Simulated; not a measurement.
Results of a calculation; reference values are marked as such.
Species: Au7+. Configuration: [Xe] 4f14 5d3 5f1 (not the ground configuration). Code: a radial shooting solver on a logarithmic mesh with Libxc functionals. Model: Dirac Kohn-Sham, PBEsol, spin-unpolarised, spherical densities, point nucleus; open shells are shared between the two j in proportion to 2j + 1.

Unscreened Slater integrals over Kohn-Sham orbitals (hartree). Large and small components are both included. Empty in this configuration: 6s1/2.

| integral | value |
|---|---|
| F0(5f7/2,5f7/2) | 0.46894 |
| F2(5f7/2,5f7/2) | 0.24765 |
| F4(5f7/2,5f7/2) | 0.16490 |
| F6(5f7/2,5f7/2) | 0.12197 |
| F0(5f7/2,5f5/2) | 0.47062 |
| F2(5f7/2,5f5/2) | 0.24845 |
| F4(5f7/2,5f5/2) | 0.16538 |
| G2(5f7/2,5f5/2) | 0.24835 |
| G4(5f7/2,5f5/2) | 0.16532 |
| G6(5f7/2,5f5/2) | 0.12227 |
| F0(5f7/2,5d5/2) | 0.54788 |
| F2(5f7/2,5d5/2) | 0.25204 |
| F4(5f7/2,5d5/2) | 0.15784 |
| G1(5f7/2,5d5/2) | 0.27771 |
| G3(5f7/2,5d5/2) | 0.17205 |
| G5(5f7/2,5d5/2) | 0.12276 |
| F0(5f7/2,5d3/2) | 0.55073 |
| F2(5f7/2,5d3/2) | 0.24915 |
| G3(5f7/2,5d3/2) | 0.16666 |
| G5(5f7/2,5d3/2) | 0.11896 |
| F0(5f7/2,6s1/2) | 0.47107 |
| G3(5f7/2,6s1/2) | 0.18202 |
| F0(5f5/2,5f5/2) | 0.47232 |
| F2(5f5/2,5f5/2) | 0.24930 |
| F4(5f5/2,5f5/2) | 0.16589 |
| F0(5f5/2,5d5/2) | 0.55096 |
| F2(5f5/2,5d5/2) | 0.25500 |
| F4(5f5/2,5d5/2) | 0.16018 |
| G1(5f5/2,5d5/2) | 0.28329 |
| G3(5f5/2,5d5/2) | 0.17543 |
| G5(5f5/2,5d5/2) | 0.12511 |
| F0(5f5/2,5d3/2) | 0.55387 |
| F2(5f5/2,5d3/2) | 0.25218 |
| G1(5f5/2,5d3/2) | 0.27491 |
| G3(5f5/2,5d3/2) | 0.17024 |
| F0(5f5/2,6s1/2) | 0.47267 |
| G3(5f5/2,6s1/2) | 0.18156 |
| F0(5d5/2,5d5/2) | 0.71274 |
| F2(5d5/2,5d5/2) | 0.38209 |
| F4(5d5/2,5d5/2) | 0.25920 |
| F0(5d5/2,5d3/2) | 0.72038 |
| F2(5d5/2,5d3/2) | 0.38580 |
| G2(5d5/2,5d3/2) | 0.38527 |
| G4(5d5/2,5d3/2) | 0.26135 |
| F0(5d5/2,6s1/2) | 0.54584 |
| G2(5d5/2,6s1/2) | 0.11798 |
| F0(5d3/2,5d3/2) | 0.72837 |
| F2(5d3/2,5d3/2) | 0.39011 |
| F0(5d3/2,6s1/2) | 0.54860 |
| G2(5d3/2,6s1/2) | 0.11072 |
| F0(6s1/2,6s1/2) | 0.47545 |

Timing: the run behind this took 0.24 s of wall time on one thread (processor not recorded).
